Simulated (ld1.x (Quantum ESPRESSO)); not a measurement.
## How hard is this protactinium ultrasoft potential?

protactinium (Pa), ultrasoft, made with ld1.x (Quantum ESPRESSO) 7.5 (LDA (PZ), scalar-relativistic). Core [Xe] 4f14 5d10, reference 5f2 6s2 6p6 6d1 7s2 7p0. Waves: 6s (bound): rcut 1.90, rcutus 2.65 bohr; 7s (bound): rcut 1.90, rcutus 2.65 bohr; 6p (bound): rcut 2.40, rcutus 2.60 bohr; 7p (bound, empty): rcut 2.40, rcutus 2.60 bohr; 6d (bound): rcut 2.60, rcutus 2.75 bohr; 6d channel at 1.2 Ry: rcut 2.60, rcutus 2.75 bohr; 5f (bound): rcut 2.00, rcutus 2.30 bohr; 5f channel at 1.65 Ry: rcut 2.00, rcutus 2.30 bohr. Local part: all-electron potential smoothed inside 2.35 bohr (lloc = -1). Core correction: Bessel-smoothed model core inside 1.05 bohr. Augmentation charge: PSQ, radius 1.80 bohr.

The pseudo-atom Hamiltonian at the reference potential is diagonalised in spherical Bessel functions j_l(qr) that vanish at 20 bohr, with q² up to the cutoff. All-electron valence levels (Ry): 6s -3.3738, 7s -0.3179, 6p -1.6556, 7p -0.0911, 6d -0.1842, 5f -0.1834.

Question: How do the lowest levels (Ry) of each channel move with the cutoff, and are there ghosts?

Answer:

```json
{"cutoff (Ry)": "8", "s #1": "-3.3728", "s #2": "-0.3068", "p #1": "-1.6442", "p #2": "-0.0849", "d #1": "-0.1765", "f #1": "0.0950", "Σ f·Δε (mRy)": "656.9"}
{"cutoff (Ry)": "10", "s #1": "-3.3734", "s #2": "-0.3130", "p #1": "-1.6530", "p #2": "-0.0874", "d #1": "-0.1822", "f #1": "0.0949", "Σ f·Δε (mRy)": "584.8"}
{"cutoff (Ry)": "15", "s #1": "-3.3736", "s #2": "-0.3176", "p #1": "-1.6553", "p #2": "-0.0906", "d #1": "-0.1842", "f #1": "-0.0479", "Σ f·Δε (mRy)": "273.4"}
{"cutoff (Ry)": "18", "s #1": "-3.3737", "s #2": "-0.3178", "p #1": "-1.6554", "p #2": "-0.0910", "d #1": "-0.1842", "f #1": "-0.1440", "Σ f·Δε (mRy)": "80.0"}
{"cutoff (Ry)": "25", "s #1": "-3.3737", "s #2": "-0.3178", "p #1": "-1.6555", "p #2": "-0.0910", "d #1": "-0.1842", "f #1": "-0.1826", "Σ f·Δε (mRy)": "2.0"}
{"cutoff (Ry)": "30", "s #1": "-3.3737", "s #2": "-0.3179", "p #1": "-1.6556", "p #2": "-0.0910", "d #1": "-0.1842", "f #1": "-0.1828", "Σ f·Δε (mRy)": "1.3"}
{"cutoff (Ry)": "40", "s #1": "-3.3737", "s #2": "-0.3179", "p #1": "-1.6556", "p #2": "-0.0910", "d #1": "-0.1842", "f #1": "-0.1833", "Σ f·Δε (mRy)": "0.3"}
{"cutoff (Ry)": "45", "s #1": "-3.3737", "s #2": "-0.3179", "p #1": "-1.6556", "p #2": "-0.0910", "d #1": "-0.1842", "f #1": "-0.1834", "Σ f·Δε (mRy)": "0.2"}
{"cutoff (Ry)": "400", "s #1": "-3.3737", "s #2": "-0.3179", "p #1": "-1.6556", "p #2": "-0.0910", "d #1": "-0.1842", "f #1": "-0.1834", "Σ f·Δε (mRy)": "0.0"}
```

Result: no extra level below or beside the all-electron valence levels (s, p, d, f tested); 10 mRy is reached at 25 Ry and 1 mRy at 35 Ry.

Test run stopped at test 1 of 9 (negative rho).

Timing: the calculation behind this took 2.3 s of wall time on one thread (processor not recorded).
